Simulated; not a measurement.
Starting geometry of a relaxation: C2H12Si3 (intended: SMILES C[Si@@H]([SiH3])C[SiH3]), torsions set: Si3-Si2-C4-Si5 = -60 deg, H6-C1-Si2-Si3 = 120 deg, C1-Si2-Si3-H10 = -120 deg.

```xyz
17

C     -1.2025     0.8473     1.9042
Si    -0.1899     0.6729     0.3466
Si     1.8869     0.0616     0.9016
C     -0.9774    -0.6173    -0.7533
Si     0.0202    -0.8282    -2.3188
H     -1.5790     1.8876     1.9854
H     -2.0603     0.1449     1.8676
H     -0.5693     0.6129     2.7843
H     -0.1556     1.9664    -0.3518
H      2.8337     1.0822     0.4289
H      1.9885    -0.0675     2.3625
H      2.1980    -1.2297     0.2713
H     -2.0032    -0.2903    -1.0203
H     -1.0296    -1.5841    -0.2119
H      0.1232     0.4634    -3.0141
H      1.3657    -1.3200    -1.9891
H     -0.6495    -1.8020    -3.1931
```
Charge 0, spin multiplicity 1.

Level of theory: PBE0/def2-TZVP, restricted.

After 28 energy evaluations the energy has fallen by 7.91 kcal/mol and the intended bonds are there. The end point (C1): minimum. The set torsions now read -61, 178, -170°.

Final geometry:
Bonds (Å): C1–Si2 1.878, C1–H6 1.093, C1–H7 1.093, C1–H8 1.093, Si2–Si3 2.350, Si2–C4 1.882, Si2–H9 1.494, Si3–H10 1.488, Si3–H11 1.490, Si3–H12 1.491, C4–Si5 1.872, C4–H13 1.096, C4–H14 1.096, Si5–H15 1.487, Si5–H16 1.488, Si5–H17 1.488; angles (°): Si2–C1–H6 110.5, Si2–C1–H7 111.1, Si2–C1–H8 111.0, H6–C1–H7 108.0, H6–C1–H8 108.0, H7–C1–H8 108.0, C1–Si2–Si3 109.8, C1–Si2–C4 110.8, C1–Si2–H9 108.8, Si3–Si2–C4 111.5, Si3–Si2–H9 107.5, C4–Si2–H9 108.3, Si2–Si3–H10 112.2, Si2–Si3–H11 109.9, Si2–Si3–H12 110.7, H10–Si3–H11 108.1, H10–Si3–H12 108.0, H11–Si3–H12 107.8, Si2–C4–Si5 115.9, Si2–C4–H13 108.0, Si2–C4–H14 108.9, Si5–C4–H13 108.4, Si5–C4–H14 108.5, H13–C4–H14 106.8, C4–Si5–H15 110.6, C4–Si5–H16 110.4, C4–Si5–H17 111.0, H15–Si5–H16 108.4, H15–Si5–H17 108.3, H16–Si5–H17 108.2.

Another start of this set ends 0.19 kcal/mol lower at this level (same bonds; that end against this one: another conformation, C–Si–C–Si torsions 64° against 177°; C1). Bonds are judged by distance (1.2 times the sum of covalent radii, 1.32 for bridging hydrogen, 1.5 where pieces are held stiffly; atoms across a flat four-ring of two O, N, S or halogen bridges, and doubly bridged s-block atoms, are not joined).
